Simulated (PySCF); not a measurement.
PySCF was given this input:
```python
from pyscf import gto, scf, mcscf, mrpt
import numpy

mol = gto.Mole()
mol.atom = '''
    C     1.48956567    0.13885967   -0.61536879
    Se   -0.00009780   -0.18766465    0.39607826
    C    -1.34618283    0.48156400   -0.85242254
    H     2.42885529   -0.13216691   -0.16770282
    H     1.47335241    0.99130559   -1.27250039
    H    -0.95286118    3.03320843   -1.23836616
    H    -1.24940324   -0.06179303   -1.78915892
    H    -2.32747771    0.31596109   -0.41731849
'''
mol.basis = '6-31g'
mol.spin = 1
mol.verbose = 4
mol.build()

mf = scf.ROHF(mol)
mf.kernel()
mc = mcscf.CASSCF(mf, 7, 5)
mc.fix_spin_(ss=0.75)
mc.kernel()
occ = numpy.linalg.eigvalsh(mc.fcisolver.make_rdm1(mc.ci, mc.ncas, mc.nelecas))[::-1]
ss = mc.fcisolver.spin_square(mc.ci, mc.ncas, mc.nelecas)[0]
print('natural occupations', occ.round(4), ' <S^2>', round(ss, 4))
e2 = mrpt.NEVPT(mc).kernel()
print('E(NEVPT2) = %.10f' % (mc.e_tot + e2))
```

Problem. What does this run give for the total energy, NEVPT2 correction, SCF-reference dipole moment, SCF-reference Mulliken (on the basis functions themselves) charges in atom order, natural occupations of the active orbitals?

Solution. 
```
Quantity                                                                                                                                              Result
--------------------------------------------------------------------------------  --------------------------------------------------------------------------
total energy                                                                                                                                   -2478.2749 Eh
NEVPT2 correction                                                                                                                                 -0.3498 Eh
SCF-reference dipole moment                                                                                                                           2.60 D
SCF-reference Mulliken (on the basis functions themselves) charges in atom order  C1 -0.67, Se2 0.59, C3 -0.61, H4 0.21, H5 0.24, H6 -0.14, H7 0.20, H8 0.18
natural occupations of the active orbitals                                                                          1.96, 1.47, 1.00, 0.53, 0.04, 0.00, 0.00
```

The geometry isn't relaxed: in this CH3SeCH2 radical, the C3–H6 bond is stretched to about 2.4 times its normal length. These values belong to the state on which the SCF converged, which isn't shown to be the lowest.
